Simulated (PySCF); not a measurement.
Br3Ge, charge +1, singlet, at a GFN2-xTB geometry (a state made from the parent by changing its charge).

Here is a job for PySCF.
```python
from pyscf import gto, scf, dft

mol = gto.Mole()
mol.atom = '''
    Br    2.153815   -0.766569    0.034889
    Ge    0.000000    0.000000    0.000000
    Br   -1.741042   -1.482068   -0.003046
    Br   -0.412773    2.248637   -0.031842
'''
mol.basis = 'sto-3g'
mol.charge = 1
mol.spin = 0
mol.verbose = 3
mol.build()

mf = dft.RKS(mol)
mf.xc = 'lda,vwn'
mf.kernel()
```

Predict the HOMO energy from SVWN5/STO-3G in PySCF.

-10.36 eV

Estimate the HOMO-LUMO gap that SVWN5/STO-3G returns for this input.

2.74 eV

Estimate the number of basis functions that SVWN5/STO-3G returns for this input.

72

Predict the nuclear repulsion energy from SVWN5/STO-3G.

1268.7129 Eh
